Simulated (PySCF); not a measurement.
A geometry optimisation on In(CNMe)H3 (`[H][In]([H])([H])<-[C-]#[N+]C`).

Computed with PBE0-D3(BJ)/def2-SVP geometry optimisation, gas phase, def2 core potentials past Kr (PySCF 2.14.0). Start geometry: GFN1-xTB. A driver script takes a list of jobs; this job's settings line and coordinates (Å) are shown.

Input:
```
{"job": {"xc": "PBE0", "basis": "def2-SVP", "d3": "d3bj", "grid": 1, "maxiter": 30, "shake": 0.03, "kind": "geom"}, "charge": 0, "multiplicity": 1}
In     0.061340    -0.072590    -2.603690
C     -0.022120    -0.013710    -0.251330
N     -0.060800    -0.009280     0.886800
C      0.099850     0.001800     2.315870
H     -1.038120    -0.035740     2.652170
H      0.494730     0.905880     2.677450
H      0.552600    -0.898360     2.683060
H      1.743270     0.025930    -2.818760
H     -0.851660     1.490550    -2.751380
H     -0.854450    -1.471240    -2.785770
```

Output:
```
step   0  E = -324.34709548  max force = 0.098169
step   1  E = -324.36141247  max force = 0.008149
step   2  E = -324.36225437  max force = 0.002898
step   3  E = -324.36251022  max force = 0.002105
step   4  E = -324.36256404  max force = 0.001329
step   5  E = -324.36259477  max force = 0.000609
step   6  E = -324.36259710  max force = 0.000346
optimisation converged
```

Energies in Eh; «max force» is the largest Cartesian gradient component in Eh/bohr.

Problem. How much energy does the optimisation release, in kcal/mol?

Solution. E(step 0) − E(last step) = 0.015502 Eh, which is 9.7 kcal/mol.

Problem. Give the first gradient maximum in eV/Å.

Solution. With 1 Eh/bohr = 51.422 eV/Å, 5.048 eV/Å.

In short: final energy -324.36260 Eh after 6 steps; dipole 7.45 D.

Problem. Give the final coordinates.

Solution. 0.070 Å rms from the input after alignment:
```
atom  x, y, z in Å
In1    0.0131   -0.0028   -2.6430
C2     0.0294   -0.0094   -0.2282
N3     0.0185   -0.0107    0.9340
C4     0.0094   -0.0111    2.3419
H5    -1.0272   -0.0420    2.7057
H6     0.4969    0.9000    2.7158
H7     0.5505   -0.8916    2.7158
H8     1.7406    0.0020   -2.8611
H9    -0.8583    1.4922   -2.8363
H10   -0.8483   -1.5034   -2.8402
```

The run took 25 s on one thread, Intel Xeon Platinum 8488C (x86_64), shared host, and the process peaked at 0.40 GiB of memory.
Labels such as C1 count atoms from 1, the log's own numbers from 0.
